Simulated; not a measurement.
A set of 12 reactions (hydrogenolysis), with CCSD(T)/CBS values in kJ/mol:

```json
{"reaction": "`CCC(N)CN` + H₂ → `NCCN` + `CC`", "ΔE": "-47.2"}
{"reaction": "`O[C@H](S)[C@@H]1CO1` + H₂ → `OCS` + `C1CO1`", "ΔE": "-16.9"}
{"reaction": "`F/C(Br)=C\\[SiH3]` + H₂ → `C=C(F)Br` + SiH₄", "ΔE": "-13.0"}
{"reaction": "`[GeH3][CH]1[CH2][GaH]1` + H₂ → `[CH2]1[CH2][GaH]1` + GeH₄", "ΔE": "28.8"}
{"reaction": "`[BH2][Zn][SiH2][ZnH]` + H₂ → `[BH2][Zn][SiH3]` + `[ZnH2]`", "ΔE": "20.7"}
{"reaction": "`C[S][Ga]([Cl])[Cl]` + H₂ → `C[S][GaH][Cl]` + HCl", "ΔE": "90.8"}
{"reaction": "`C[SiH](O)CS` + H₂ → `C[SiH2]O` + CH₃SH", "ΔE": "-9.2"}
{"reaction": "`[OH][GaH][GaH2]` + H₂ → `[GaH2][GaH2]` + H₂O", "ΔE": "53.4"}
{"reaction": "`[OH][Sn]([OH])([OH])[Cl]` + H₂ → `[OH][SnH]([OH])[Cl]` + H₂O", "ΔE": "0.8"}
{"reaction": "`[OH][Ge]1([F])[CH2][O]1` + H₂ → `[F][GeH]1[CH2][O]1` + H₂O", "ΔE": "0.4"}
{"reaction": "`CCC(N)CN` + H₂ → `CCCCN` + NH₃", "ΔE": "-81.8"}
{"reaction": "`O[SiH](S)[GeH3]` + H₂ → `O[SiH2][GeH3]` + H₂S", "ΔE": "47.7"}
```

Computed with an electronic-structure code on PBE0-D4/def2-TZVP structures; ΔE is electronic, products minus reactants. CCSD(T)/CBS adds triple-zeta CCSD(T) − MP2 to the extrapolated MP2 energy (def2 sets, frozen cores). This one scheme is used for every species. DFT in def2-TZVPP. B3LYP here is the variant with VWN-RPA as its local correlation; programs differ in this. Elements past krypton have def2 core potentials. For Br, Ga, Ge, Sn outer-core shells are correlated without core-valence functions, which leaves a few kJ/mol of doubt a bond. Scalar relativity is left out up to krypton. Each species was taken in one conformer, which may not be the lowest.

Question: Give the mean, mean absolute and largest difference (level minus CCSD(T)/CBS, kJ/mol) for: r2SCAN-D4, PBE0-D4, B3LYP-D4, r2SCAN, B3LYP, HF/def2-TZVPP, MP2/def2-TZVPP, SCS-MP2/def2-TZVPP, CCSD/def2-TZVPP, MP2/def2-QZVPP, SCS-MP2/def2-QZVPP, HF/CBS(def2), MP2/CBS(def2), CCSD/CBS(def2). (An estimate is asked.)

Answer: The calculation gave: 
```
             level   mean  mean absolute  largest
         r2SCAN-D4    2.4            3.6      6.4
           PBE0-D4   -2.9            3.6     -9.2
          B3LYP-D4   -1.0            3.2     10.3
            r2SCAN    0.6            2.9     -7.6
             B3LYP  -11.3           11.3    -22.2
     HF/def2-TZVPP  -24.5           24.5    -45.7
    MP2/def2-TZVPP    3.2            6.3    -16.5
SCS-MP2/def2-TZVPP   -2.4            6.0    -19.9
   CCSD/def2-TZVPP   -8.0            8.4    -22.8
    MP2/def2-QZVPP    4.3            6.1    -10.7
SCS-MP2/def2-QZVPP   -1.6            4.8    -16.0
      HF/CBS(def2)  -25.0           25.0    -47.4
     MP2/CBS(def2)    5.3            6.2     10.1
    CCSD/CBS(def2)   -5.9            5.9    -11.8
```

The largest T1 diagnostic in the set is 0.016, for `[ZnH2]` (customary mark 0.02).

CCSD(T)/CBS is a level of theory with its own doubt, and the functionals carry their triple-zeta basis error, so these figures describe this set and don't rank the functionals.

Wall-clock times of runs on species here (2 to 18 atoms): PBE0-D4/def2-TZVPP single point (34 runs), 0.05 to 7 s each on 2 to 4 threads, plus one NVIDIA H100 GPU for 2 of the runs; B3LYP-D4/def2-TZVPP single point (34 runs), 0.1 to 11 s each on 2 to 4 threads, plus one NVIDIA H100 GPU for 2 of the runs; CCSD(T)/def2-QZVPP single point (11 runs), 0.15 s to 4.8 min each on 2 to 4 threads, plus one NVIDIA H100 GPU for 2 of the runs; MP2/def2-QZVPP single point (20 runs), 7 to 42 s each on 2 to 4 threads, plus one NVIDIA H100 GPU for one of the runs; CCSD(T)/def2-TZVPP single point (31 runs), 0.1 s to 5.7 min each on 2 to 4 threads, plus one NVIDIA H100 GPU for 2 of the runs; PBE0-D4/def2-TZVP vibrational analysis (28 runs), 0.15 s to 3.8 min each on 2 to 4 threads, plus one NVIDIA H100 GPU for one of the runs. They ran on various AMD EPYC, Arm Neoverse and Intel Xeon processors (where recorded). Some hosts and some GPUs were shared with other jobs. The program was a development build.
